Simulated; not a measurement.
Po0.5+, 83.5 electrons, occupied as [Hg] 6p(up 2.5, down 1) (fractional occupations, a model configuration). Calculated with a radial shooting solver on a logarithmic mesh with Libxc functionals: scalar-relativistic Kohn-Sham, PBE, spin-polarised, spherical densities, point nucleus.

Normalised radial functions P(r) = r R(r), r in bohr:

r,6s down
0.0008105,0.0343
0.001098,0.0424
0.001501,0.0520
0.002034,0.0625
0.002756,0.0735
0.003735,0.0837
0.005063,0.0911
0.006916,0.0919
0.009373,0.0814
0.0127,0.0545
0.01722,0.0079
0.02333,-0.0546
0.03162,-0.1158
0.0432,-0.1412
0.05855,-0.0891
0.07935,0.0442
0.1075,0.1794
0.1457,0.1685
0.1991,-0.0565
0.2699,-0.2728
0.3657,-0.1636
0.4957,0.2307
0.6717,0.4262
0.9177,0.0765
1.244,-0.5108
1.686,-0.8194
2.284,-0.6982
3.096,-0.3799
4.23,-0.1268
5.732,-0.0253
7.769,-0.0025

6s down: eigenvalue -20.329 eV, 5 radial nodes at r = 0.0180, 0.0727, 0.187, 0.419, 0.956 bohr, <r> = 2.03 bohr, 90 % of the charge inside 2.95 bohr.

The run behind this took 0.44 s (wall time) on one thread (processor not recorded).
